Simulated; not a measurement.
Program: an electronic-structure code.

Input:

```yaml
crystal:
  lattice:
    - [0.0, 5.43, 5.43]
    - [5.43, 0.0, 5.43]
    - [5.43, 5.43, 0.0]
  atoms:
    - { symbol: Si, position: [0.0, 0.0, 0.0] }
    - { symbol: Si, position: [0.125, 0.125, 0.125] }
    - { symbol: Si, position: [0.0, 0.0, 0.5] }
    - { symbol: Si, position: [0.125, 0.125, 0.625] }
    - { symbol: Si, position: [0.0, 0.5, 0.0] }
    - { symbol: Si, position: [0.125, 0.625, 0.125] }
    - { symbol: Si, position: [0.0, 0.5, 0.5] }
    - { symbol: Si, position: [0.125, 0.625, 0.625] }
    - { symbol: Si, position: [0.5, 0.0, 0.0] }
    - { symbol: Si, position: [0.625, 0.125, 0.125] }
    - { symbol: Si, position: [0.5, 0.0, 0.5] }
    - { symbol: Si, position: [0.625, 0.125, 0.625] }
    - { symbol: Si, position: [0.5, 0.5, 0.0] }
    - { symbol: Si, position: [0.625, 0.625, 0.125] }
    - { symbol: Si, position: [0.5, 0.5, 0.5] }
    - { symbol: Si, position: [0.625, 0.625, 0.625] }
    - { symbol: Ti, position: [0.8647584, 0.3756205, 0.881045] }
basis:
  ecutwfc: 420.0
kpoints:
  mp_grid: { grid: [2, 2, 2] }
hamiltonian:
  xc: pbe
  pseudopotentials: { kind: paw, paw: { folder: soft_1 } }
scf:
  occupations: { method: gaussian, width: 0.02 }
  lower_state_search: "off"
  max_iter: 92
neb:
  images: 0
  f_tol: 0.05
  max_iterations: 8
  order_check: false
  final_atoms:
    - { symbol: Si, position: [0.0, 0.0, 0.0] }
    - { symbol: Si, position: [0.125, 0.125, 0.125] }
    - { symbol: Si, position: [0.0, 0.0, 0.5] }
    - { symbol: Si, position: [0.125, 0.125, 0.625] }
    - { symbol: Si, position: [0.0, 0.5, 0.0] }
    - { symbol: Si, position: [0.125, 0.625, 0.125] }
    - { symbol: Si, position: [0.0, 0.5, 0.5] }
    - { symbol: Si, position: [0.125, 0.625, 0.625] }
    - { symbol: Si, position: [0.5, 0.0, 0.0] }
    - { symbol: Si, position: [0.625, 0.125, 0.125] }
    - { symbol: Si, position: [0.5, 0.0, 0.5] }
    - { symbol: Si, position: [0.625, 0.125, 0.625] }
    - { symbol: Si, position: [0.5, 0.5, 0.0] }
    - { symbol: Si, position: [0.625, 0.625, 0.125] }
    - { symbol: Si, position: [0.5, 0.5, 0.5] }
    - { symbol: Si, position: [0.625, 0.625, 0.625] }
    - { symbol: Ti, position: [0.7520971521, 0.7458507139, 0.7510176147] }
```

Launched with:

```bash
$ dft run input.yaml --threads 1 --pin off --max-ram 3072MiB --backend cpu --events-out ev --progress --plain --runs-dir out
```

Does this input run?

The input was rejected before any iteration.

```
Error: invalid value for `neb.images`: must be ≥ 1; got 0
```

The PBE path search behind this (17 atoms in its input) lasted 0.03 s of wall time on one thread of Arm Neoverse V2. The host was shared, so the time is rough. The program was a development build.
